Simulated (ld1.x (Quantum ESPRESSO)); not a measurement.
# Mn (Z = 25): RRKJ pseudisation with LDA (PZ), scalar-relativistic reference atom.

Mn, norm-conserving RRKJ (Kleinman–Bylander form), made with ld1.x (Quantum ESPRESSO) 7.5 (LDA (PZ), scalar-relativistic). Core [Ne] 3s2, reference 3p6 3d5 4s2 4p0. Waves: 4s (bound): rc 1.85 bohr; 3p (bound): rc 1.40 bohr; 3d (bound): rc 1.65 bohr. Local part: all-electron potential smoothed inside 1.85 bohr (lloc = -1). Core correction: a·sin(br)/r model core inside 1.00 bohr.

All-electron outer shells of the reference configuration (LDA (PZ), scalar-relativistic, ld1.x):

```csv
shell,level (eV),outermost node (bohr),outermost maximum (bohr)
2p,-629.78,–,0.19
3s,-85.40,0.34,0.74
3p,-54.49,0.31,0.75
3d,-7.01,–,0.75
4s,-5.29,1.06,2.47
4p,-1.47,1.16,3.38
```

Problem. Does the generator finish with these settings?

Solution. No. ld1.x (Quantum ESPRESSO) 7.5 stopped with "compute_chi: n is too large": the Bessel-function wave could not be built (negative determinant in compute_phi), and the routine for χ then failed on it.

Time and hardware: the calculation behind this lasted 0.12 s of wall time on one thread (processor not recorded).
